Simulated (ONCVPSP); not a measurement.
# Pseudopotential generation for iodine (I): ONCV, LDA (Perdew-Wang 92), fully relativistic.

```
Element                 : iodine (I)
Generator               : ONCVPSP 4.0.1
Type                    : optimised norm-conserving Vanderbilt (ONCV)
Functional              : LDA (Perdew-Wang 92)
Relativity              : fully relativistic
Frozen core             : [Kr]
Valence charge          : 17
Reference configuration : 4d10 5s2 5p5
Partial waves           : 5s: rc 1.45 bohr, ncon 4, nbas 7, qcut 5.5 1/bohr, 1 projector; 5p: rc 2.00 bohr, ncon 4, nbas 8, qcut 3.5 1/bohr, 2 projectors, debl 3.5 Ha; 4d: rc 1.45 bohr, ncon 5, nbas 10, qcut 9.1 1/bohr, 2 projectors, debl 1.3 Ha
Local potential         : polynomial inside 1.05 bohr (lpopt 5, dvloc0 1 Ha)
Core correction         : polynomial model core, fcfact 0.45
```

Open shells are filled in proportion to 2j + 1.

Does the generator finish with these settings?

No. ONCVPSP 4.0.1 stopped with "ERROR pspot: first pseudo wave function has node, program will stop": the optimised pseudo-wave of the first projector has a node, so the radial equation cannot be inverted for a potential. It happened in the s channel.

Timing: the ONCVPSP run behind this lasted 0.26 s of wall time on one thread (processor not recorded).
